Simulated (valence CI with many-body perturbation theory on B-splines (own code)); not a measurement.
The numbers below are computed, except where a source is named.
**La42+: what the settings do**

Level of theory: relativistic CI+MBPT: five valence electrons over a frozen Dirac-Fock core [Ne], radial functions for each j: 6 s, 6 p, 5 d, 3 f, 1 g, with the one-electron correlation potential Σ1, the two-electron term Σ2, the three-electron term Σ3, Breit, model QED; selected CI, second order for the rest, scaled by the run's own slope (own B-spline code, finite nucleus).

The last digits are not significant, and no measured levels were compared; by estimate large intervals hold to a few tenths of a per cent, small ones and those within an open d or f shell to about a per cent. Among the levels kept, up to 710 cm⁻¹ of a level comes from second order outside the variational space, and about a tenth of that is noise between levels of different J, which matters for small intervals.

The reference run has the lowest level (3s^2 3p1/2^2 3p3/2) J=3/2 and an ionisation energy of 3224.41 eV. Its largest variational space holds 10000 state functions.

Levels are named by their leading jj configuration (3d3/2^4 stands for four electrons in 3d with j = 3/2), which in mixed levels can hold well under half, so a name can repeat and another be missing. Letters in brackets count levels of one name in rising energy.

Changed runs:
A. scale of Σ1 1 → 0
B. box radius (bohr) 1.9602 → 4.93
C. scale of Σ1 1 → 0; lowest core n in screening and Σ2 1 → 2
D. start configuration 3s2 3p3 → 3s5 (bad on purpose)

Excitation energies of the reference run in cm⁻¹, and shifts in cm⁻¹:

| Level | Reference | A | B | C |
| --- | --- | --- | --- | --- |
| (3s^2 3p1/2 3p3/2^2) J=3/2 | 753728 | -738 | -0.2 | -727 |
| (3s^2 3p1/2 3p3/2^2) J=5/2 | 824485 | -745 | -0.2 | -741 |
| (3s^2 3p1/2 3p3/2^2) J=1/2 | 911802 | -752 | -0.1 | -767 |
| (3s^2 3p1/2^2 3d3/2) J=3/2 | 1316800 | +1614 | -0.8 | +1621 |
| (3s^2 3p1/2^2 3d5/2) J=5/2 | 1539580 | +964 | -0.7 | +978 |
| (3s^2 3p3/2^3) J=3/2 | 1675740 | -1479 | -0.4 | -1485 |
| (3s 3p1/2^2 3p3/2^2) J=5/2 | 1721970 | +994 | -0.4 | +1030 |
| (3s 3p1/2^2 3p3/2^2) J=1/2 | 1867360 | +968 | -0.3 | +1006 |
| (3s 3p1/2^2 3p3/2^2) J=3/2 | 1872430 | +973 | -0.3 | +1034 |
| (3s^2 3p1/2 3p3/2 3d3/2) J=5/2 [a] | 2064600 | +881 | -0.9 | +896 |
| (3s^2 3p1/2 3p3/2 3d3/2) J=3/2 [a] | 2074780 | +884 | -0.9 | +902 |
| (3s^2 3p1/2 3p3/2 3d3/2) J=1/2 [a] | 2078740 | +876 | -1.0 | +891 |
| Ionisation energy (eV) | 3224.41 | -0.90 | -0.00018 | -0.90 |

Run D: It gave no result: a shell was given more electrons than it holds. The program said: "a valence shell holds more than 4l+2 electrons".

Timing: 4 of the runs behind this took 15 to 17 s of wall time each, on one thread of Arm Neoverse V2. The hosts were shared with other jobs, which can slow a run.
